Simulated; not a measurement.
Reactions of C3H14BNSi2, SMILES `BN([SiH2]C)[SiH](C)C`.

Isolated molecules relaxed with PBE0-D4/def2-TZVP; ΔE leaves out vibrations. CCSD(T)/CBS is the MP2 limit (def2-TZVPP, def2-QZVPP) plus CCSD(T) − MP2 in def2-TZVPP, frozen cores. This one scheme is used for every species. DFT in def2-TZVPP. Elements past krypton have def2 core potentials. For Ga, Ge, I outer-core shells are correlated without core-valence functions, which leaves a few kJ/mol of doubt a bond. Scalar relativity is left out up to krypton. One conformer a species, not always the lowest.

```
                                                                                    reaction  B2PLYP (kJ/mol)  r2SCAN-D4 (kJ/mol)  CCSD(T)/CBS(def2) (kJ/mol)
                  `BN([SiH2]C)[SiH](C)C` + `[Cl][GaH2]` → `C[SiH2][GaH][Cl]` + `BN[SiH](C)C`               25                  25                          30
                             `BN([SiH2]C)[SiH](C)C` + `COC` → `CO[SiH](C)C` + `BN(C)[SiH2]C`              -56                 -51                         -51
                             `BN([SiH2]C)[SiH](C)C` + `CNC` → `CN(C)[SiH](C)C` + `BN[SiH2]C`               -1                   2                           5
`BN([SiH2]C)[SiH](C)C` + `Cl[SiH2][NH][GeH3]` → `C[SiH](C)[N]([GeH3])[SiH2]Cl` + `BN[SiH2]C`              -15                 -17                         -17
                               `BN([SiH2]C)[SiH](C)C` + `CSS` → `C[SiH2]SSC` + `BN[SiH](C)C`              -19                 -22                         -17
                                    `BN([SiH2]C)[SiH](C)C` + HI → `C[SiH](C)I` + `BN[SiH2]C`              -50                 -48                         -46
                         `BN([SiH2]C)[SiH](C)C` + `NB(O)F` → `C[SiH2]OB(N)F` + `BN[SiH](C)C`              -66                 -60                         -56
                                      `BN([SiH2]C)[SiH](C)C` + H₂ → `C[SiH2]C` + `BN[SiH2]C`               21                  34                          37
                                     `BN([SiH2]C)[SiH](C)C` + H₂ → `C[SiH3]` + `BN[SiH](C)C`               17                  28                          31
                                `BN([SiH2]C)[SiH](C)C` + CH₃OH → `CO[SiH2]C` + `BN[SiH](C)C`              -54                 -48                         -42
```

Largest T1 diagnostic: 0.012, for `[Cl][GaH2]`.

Wall-clock times of runs on species here (2 to 21 atoms): PBE0-D4/def2-TZVPP single point (23 runs), 0.05 to 11 s each on 2 to 4 threads, plus one NVIDIA H100 GPU for 5 of the runs; MP2/def2-QZVPP single point (17 runs), 5.5 to 43 s each on 2 to 4 threads, plus one NVIDIA H100 GPU for 5 of the runs; PBE0-D4/def2-TZVP relaxation (23 runs), 0.15 s to 2.1 min each on 2 to 4 threads, plus one NVIDIA H100 GPU for 5 of the runs; PBE0-D4/def2-TZVP vibrational analysis (19 runs), 0.15 s to 4.2 min each on 2 to 4 threads, plus one NVIDIA H100 GPU for one of the runs. They ran on various AMD EPYC, Arm Neoverse and Intel Xeon processors (where recorded). Some hosts and some GPUs were shared with other jobs. The program was a development build.
